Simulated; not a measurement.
Two isomers of C2H10GaN: A = `C[NH+](C)[GaH3-]`, B = `[CH3][GaH-]([CH3])[NH3+]`.

Isolated molecules relaxed with PBE0-D4/def2-TZVP; ΔE leaves out vibrations. CCSD(T)/CBS adds triple-zeta CCSD(T) − MP2 to the extrapolated MP2 energy (def2 sets, frozen cores). Functionals use def2-TZVPP. B3LYP here is the variant with VWN-RPA as its local correlation; programs differ in this. For Ga outer-core shells are correlated without core-valence functions, which leaves a few kJ/mol of doubt a bond. Scalar relativity is left out up to krypton. One conformer a species, not always the lowest.

Task: Which isomer does CCSD(T)/CBS put lower? Give the gap. (Best estimate.)

Result: The calculation gave: B, by 106.6 kJ/mol.

Task: Give E(B) − E(A) in kJ/mol with BLYP-D4, B3LYP, r2SCAN-D4, CCSD(T)/def2-SVP, MP2/def2-TZVPP, HF/def2-TZVPP, ωB97M-V. (Best estimate.)

Result: the program gave: BLYP-D4 -95.7, B3LYP -101.6, r2SCAN-D4 -102.7, CCSD(T)/def2-SVP -76.6, MP2/def2-TZVPP -113.5, HF/def2-TZVPP -88.9, ωB97M-V -101.1. None reverses the order clearly.

Task: Does the order hold for the free energy at 298.15 K (harmonic terms from PBE0-D4)? (Best estimate.)

Result: the program gave: Yes: G(B) − G(A) = -111.9 kJ/mol, for one conformer each.

Largest T1 diagnostic: 0.011.

The D4 term adds +5.1 kJ/mol with B3LYP and +2.4 kJ/mol with PBE0; it sums over pairs of atoms, weighted by their polarisabilities, and B3LYP, whose exchange is more repulsive, gets the larger term. In def2-TZVPP, CCSD(T) changes the Hartree–Fock value by −15.2 kJ/mol (the triples alone add −0.9 kJ/mol) and MP2 changes it by −24.7 kJ/mol.

Wall times of runs on species here (14 atoms): BLYP-D4/def2-TZVPP single point (2 runs), 2.5 to 4.6 s each; r2SCAN-D4/def2-TZVPP single point (2 runs), 5.5 to 6.5 s each; B97M-V/def2-TZVPP single point (2 runs), 9 to 14 s each; wB97M-V/def2-TZVPP single point (2 runs), 15 to 24 s each; PBE0-D4/def2-TZVP relaxation (2 runs), 24 to 47 s each; CCSD(T)/def2-TZVPP single point (2 runs), 5 to 5.3 min each. They ran on 4 threads of Arm Neoverse V1 (where recorded). Some hosts were shared, and the program was a development build.
